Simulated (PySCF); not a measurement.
Structure problem from calculated spectra and properties.

Elements present: C, H, S and Si. Monoisotopic mass: 154.0272 u.

- 13C NMR: chemical shifts (computed TMS as zero) by class: 140.5 (2 C), 135.8 (1 C), 133.5 (2 C), 133.0 (1 C), 13.2 (1 C) ppm [GIAO PBE0/pcSseg-1]
- Dipole: 0.77 D [PBE0/def2-SVPD]
- Valence photoelectron: vertical ionisation energy: 8.62 eV [ΔSCF PBE0/def2-SVPD]
- Rotational structure: rotational constants A, B, C: 3.471, 0.576, 0.499 GHz [PBE0-D3(BJ)/def2-SVP]
- 1H NMR: chemical shifts (computed TMS as zero) by class: 7.62 (2 H), 7.50 (1 H), 7.49 (2 H), 5.28 (2 H), 2.08 (3 H) ppm [GIAO PBE0/pcSseg-1]
- Triplet: lowest triplet excitation (Tamm–Dancoff): 3.99 eV [TDA PBE0/def2-SVPD]
- UV, first state: lowest singlet excitation: 5.19 eV (239 nm, f = 0.003) [TDDFT PBE0/def2-SVPD]
- NMR, other nuclei: isotropic shieldings of nuclei other than C and H, by class: 374 (1 Si), 726 (1 S) ppm [GIAO PBE0/pcSseg-1]

Electronic properties: PySCF, gas phase, density fitting. Levels stand in brackets. The structure is a single PBE0-D3(BJ)/def2-SVP conformer in the gas phase; no vibrational or solvent corrections. NMR classes are plain means over equivalent atoms (diastereotopic ones count apart unless rotation or inversion swaps them), as if these changed places fast.

Question: Which formula fits the mass and the elements?

Answer: C7H10SSi (calculated 154.0272). No other formula that holds each of these elements comes within 0.0003 u with a fitting electron parity and a possible valence count.

Question: What is the compound? Reason from the data.

Answer: Numbering: `[CH3:1][S:2][SiH2:3][c:4]1[cH:5][cH:6][cH:7][cH:8][cH:9]1`. Its formula, C7H10SSi, gives 4 degrees of unsaturation: 1 ring and 3 π bonds in the structure found (Kekulé form). 7 carbons fall into 5 classes; from least to most shielded: aromatic CH carbon [C5/C9] (140.5 ppm, 2 C), aromatic CH carbon [C7] (135.8 ppm), aromatic CH carbon [C6/C8] (133.5 ppm, 2 C), substituted aromatic carbon [C4] (133.0 ppm), S-methyl carbon [C1] (13.2 ppm). Hydrogen classes from least to most shielded: 2 H on the ortho carbons, C5/C9 (7.62 ppm), 1 H on the para carbon, C7 (7.50 ppm), 2 H on the meta carbons, C6/C8 (7.49 ppm), 2 H on an SiH2 silicon, Si3 (5.28 ppm), 3 H on an S-methyl carbon, C1 (2.08 ppm). The other shieldings belong to: 374 ppm, SiH2 silicon [Si3]; 726 ppm, sulfur bonded to C and Si [S2]. S1 is mainly HOMO→LUMO (weight 0.87); the largest Löwdin shares of the orbital it empties are 0.68 on the sulfur bonded to C and Si, 0.10 on the S-methyl carbon and 0.09 on the SiH2 silicon, of the orbital it fills 0.21 on the substituted aromatic carbon, 0.20 on an aromatic CH carbon, 0.13 on an aromatic CH carbon and 0.11 on an aromatic CH carbon. By its constants the optimised geometry is an asymmetric top. Structure: `CS[SiH2]c1ccccc1`. Computed isomers that give other values at the same levels: `[SiH3]Cc1cccc(S)c1` (lowest singlet excitation: 4.75 eV (261 nm, f = 0.014)); `[SiH3]S[C@H]1[C@H]2C=C[C@@H]1C=C2` (rotational constant A: 2.539 GHz; this holds for the one conformer computed); `[SiH3]Cc1ccccc1S` (rotational constant A: 1.519 GHz; this holds for the one conformer computed). The assignments are read from this structure; whether some other isomer fits the data as well wasn't checked.

The values belong to the conformer `[CH3:1][S:2][SiH2:3][c:4]1[cH:5][cH:6][cH:7][cH:8][cH:9]1`: C1–S2–Si3–C4 178°, S2–Si3–C4–C5 1°.

Wall-clock times with 19 atoms in the input: PBE0/pcSseg-1 NMR shielding, 75 s; PBE0-D3(BJ)/def2-SVP geometry optimisation (3 runs), 2.1 to 6.5 min each; TDDFT PBE0/def2-SVPD (2 runs), 8.9 to 9.7 min each. They ran on one thread of various Arm Neoverse and Intel Xeon processors (where recorded). Each time covers all that its run computed. Some hosts were shared with other jobs, which can slow a run.
